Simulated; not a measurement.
Program: an electronic-structure code. Geometries: PBE0-D4/def2-TZVP. ΔE: electronic, gas phase. CCSD(T)/CBS is the MP2 limit (def2-TZVPP, def2-QZVPP) plus CCSD(T) − MP2 in def2-TZVPP, frozen cores. Functionals use def2-TZVPP. Each species was taken in one conformer, which may not be the lowest.

`FCOBO[SiH3]` + `CC1N[SiH2]1` → `CC1[SiH2]N1[SiH3]` + `OBOCF`  (ligand exchange at the Si–O bond)

`FCOBO[SiH3]`:

Cartesian coordinates in Å:
```
F 2.237 -0.582 -1.724
C 0.881 -0.681 -1.874
O 0.256 -0.127 -0.775
B -0.100 -0.905 0.295
O -0.629 -0.309 1.380
Si -0.912 1.293 1.711
H 0.636 -1.743 -1.983
H 0.599 -0.107 -2.759
H 0.041 -2.094 0.255
H -1.479 1.340 3.078
H 0.355 2.063 1.656
H -1.886 1.851 0.740
```

`CC1N[SiH2]1`:

Cartesian coordinates in Å:
```
C 0.516 -1.043 -0.978
C 0.029 -0.395 0.288
N 0.706 0.886 0.655
Si -0.987 1.127 0.423
H 0.598 -0.313 -1.785
H 1.506 -1.489 -0.834
H -0.169 -1.833 -1.299
H -0.099 -1.098 1.115
H 1.169 0.906 1.552
H -1.889 1.281 1.590
H -1.380 1.971 -0.726
```

`CC1[SiH2]N1[SiH3]`:

Cartesian coordinates in Å:
```
C -0.448 1.030 -1.557
C -0.566 0.697 -0.094
Si -1.537 -0.701 0.594
N 0.142 -0.539 0.363
Si 1.742 -0.727 0.933
H -0.660 0.158 -2.179
H -1.150 1.823 -1.827
H 0.561 1.377 -1.802
H -0.410 1.558 0.563
H -2.093 -0.654 1.967
H -2.264 -1.649 -0.281
H 2.730 -0.490 -0.156
H 2.062 0.232 2.032
H 1.891 -2.115 1.443
```

`OBOCF`:

Cartesian coordinates in Å:
```
O 0.839 2.009 -0.708
B 0.073 0.908 -0.577
O 0.488 -0.102 0.251
C -0.318 -1.199 0.479
F -1.090 -0.974 1.587
H 1.627 1.983 -0.155
H -0.944 0.821 -1.200
H 0.318 -2.061 0.686
H -0.994 -1.384 -0.362
```

| level | ΔE (eV) |
| --- | --- |
| ωB97X-V | 0.19 |
| HF/def2-TZVPP | 0.26 |

Task: What does CCSD(T)/CBS give? (Best estimate.)

Result: The calculation gave: +0.19 eV. The listed levels differ from it by 0.00, 0.07 eV.

Largest T1 diagnostic among the species: 0.013.

The D4 term adds −0.06 eV with B3LYP and −0.03 eV with PBE0; it sums over pairs of atoms, weighted by their polarisabilities, and B3LYP, whose exchange is more repulsive, gets the larger term. In def2-TZVPP, CCSD(T) changes the Hartree–Fock value by −0.07 eV (the triples alone add −0.01 eV) and MP2 changes it by −0.11 eV.

B3LYP here is the variant with VWN-RPA as its local correlation; programs differ in this.

CCSD(T)/CBS has its own doubt, a few kJ/mol and more with outer-core shells, so smaller differences from it don't rank the levels.

Wall-clock times of runs on species here (9 to 14 atoms): PBE0-D4/def2-TZVPP single point (4 runs), 2.7 to 4.2 s each; wB97X-V/def2-TZVPP single point (4 runs), 7.5 to 12 s each; MP2/def2-QZVPP single point (4 runs), 19 to 32 s each; PBE0-D4/def2-TZVP relaxation (4 runs), 26 to 48 s each; PBE0-D4/def2-TZVP vibrational analysis (3 runs), 1.8 to 3.3 min each; CCSD(T)/def2-TZVPP single point (4 runs), 1.9 to 11 min each. They ran on 2 to 4 threads of Arm Neoverse V1 or Arm Neoverse V2 (where recorded). Some hosts were shared, so the times are rough. The program was a development build.
